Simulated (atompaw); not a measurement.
**Np (Z = 93): one change to a PAW (atompaw) potential, before and after**

neptunium, PAW, made with atompaw 4.2.0.5 (PBEsol, scalar-relativistic). Core [Rn], reference 5f4 6d1 7s0 7p0 (charge +2). Waves: 7s (bound, empty): rc 3.00 bohr; 7s channel at 0.05 Ry: rc 2.95 bohr; 7p (bound, empty): rc 3.00 bohr; 7p channel at 2.15 Ry: rc 3.00 bohr; 6d (bound): rc 3.00 bohr; 6d channel at 1.15 Ry: rc 3.00 bohr; 5f (bound): rc 1.70 bohr; 5f channel at 0.5 Ry: rc 3.00 bohr. Local part: bessel scheme, radius 2.90 bohr. Core correction: smooth core density matched at 1.60 bohr. Augmentation charge: sinc compensation charge, radius 2.30 bohr; PAW radius 3.00 bohr; waves and projectors: custom polynom2 7 10 vanderbiltortho.

Change: augmentation sinc compensation charge, radius 2.30 bohr; PAW radius 3.00 bohr; waves and projectors: custom rrkj gramschmidtortho.

Cutoffs: the cutoffs (Ry, on a coarse ladder) from which the occupation-weighted sum of valence levels, in a spherical-Bessel basis at the reference potential, stays within 10 and 1 mRy of its value at 400 Ry; they do not see the model core or the augmentation charge, which bear on the density cutoff.

Task: What does the change do?

Result: Both files keep a bound ghost (p); the range in which the p phases agree widens (upper end -0.2 → at the end of the scan).

| quantity | base | changed |
| --- | --- | --- |
| cutoff, loose | 160 Ry | 45 Ry |
| cutoff, tight | over 300 Ry | 80 Ry |
| loose cutoff by channel (10 mRy a level) | d 10 Ry, f 40 Ry | d 8 Ry, f 45 Ry |
| bound ghosts | p | p |
| s: phases at 3.02 bohr within 0.05 rad from the reference energy up to (Ry; the scan ends near 5) | 0.6 | 0.6 |
| p: phases at 3.02 bohr within 0.05 rad from the reference energy up to (Ry; the scan ends near 5) | -0.2 | to the end of the scan |
| d: phases at 3.02 bohr within 0.05 rad from the reference energy up to (Ry; the scan ends near 5) | 2.3 | 2.2 |
| f: phases at 3.02 bohr within 0.05 rad from the reference energy up to (Ry; the scan ends near 5) | 4.3 | 4.3 |
| lowest overlap eigenvalue by channel | s 0.42, p 0.59, d 0.84, f 0.64 | s 0.89, p 0.04, d 0.27, f 0.67 |

 A true bound ghost makes a file unfit for plane-wave use even where its test errors are small: the radial tests pick states by their node count and pass the ghost by. The cutoffs see the waves, projectors and local potential, not the compensation charge or the core.

The phases are scanned on a grid, which can step over a narrow ghost, so a range of agreement may be shorter than given.

Run times: of two timed runs behind this, the shorter took 8.7 s of wall time and the longer 8.9 s, on one thread (processor not recorded).
